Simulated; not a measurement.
Program: an electronic-structure code. Geometries: PBE0-D4/def2-TZVP. ΔE: electronic, gas phase. CBS: MP2 limit from def2 TZ/QZ plus the TZ coupled-cluster correction, frozen cores. This one scheme is used for every species. DFT in def2-TZVPP. B3LYP here is the variant with VWN-RPA as its local correlation; programs differ in this. For Ge outer-core shells are correlated without core-valence functions, which leaves a few kJ/mol of doubt a bond. Scalar relativity is left out up to krypton. Each species was taken in one conformer, which may not be the lowest.

Reaction (redistribution): `C[BH][GeH2][SiH3]` + `F[SiH2][GeH2][SiH3]` → `[SiH3][GeH2][SiH2][GeH2][SiH3]` + `CBF`

Problem. Is it downhill or uphill in electronic energy at CCSD(T)/CBS, and by how much? (Estimate.)

Solution. Computed: Downhill: ΔE = -0.66 eV.

Problem. What do these levels give: PBE-D4, r2SCAN-D4, B3LYP-D4, PBE, MP2/def2-TZVPP, CCSD/def2-TZVPP, CCSD(T)/def2-TZVPP, HF/def2-QZVPP, MP2/def2-QZVPP, SCS-MP2/def2-QZVPP, HF/CBS(def2), CCSD/CBS(def2)? (Estimate.)

Solution. The program gave: PBE-D4 -0.78, r2SCAN-D4 -0.70, B3LYP-D4 -0.72, PBE -0.71, MP2/def2-TZVPP -0.72, CCSD/def2-TZVPP -0.68, CCSD(T)/def2-TZVPP -0.72, HF/def2-QZVPP -0.53, MP2/def2-QZVPP -0.68, SCS-MP2/def2-QZVPP -0.62, HF/CBS(def2) -0.52, CCSD/CBS(def2) -0.63 eV.

Largest T1 diagnostic among the species: 0.012.

The D4 term adds −0.12 eV with B3LYP and −0.07 eV with PBE0; it sums over pairs of atoms, weighted by their polarisabilities, and B3LYP, whose exchange is more repulsive, gets the larger term. In def2-TZVPP, CCSD(T) changes the Hartree–Fock value by −0.16 eV (the triples alone add −0.04 eV) and MP2 changes it by −0.16 eV.

Wall-clock times of runs on species here (7 to 17 atoms): PBE0-D4/def2-TZVPP single point (4 runs), 1.6 to 4.1 s each on 2 to 4 threads, plus one NVIDIA H100 GPU for one of the runs; CCSD(T)/def2-TZVPP single point (4 runs), 9 s to 4.5 min each on 2 to 4 threads, plus one NVIDIA H100 GPU for one of the runs. They ran on various AMD EPYC, Arm Neoverse and Intel Xeon processors (where recorded). Some hosts and some GPUs were shared, so the times are rough. The program was a development build.
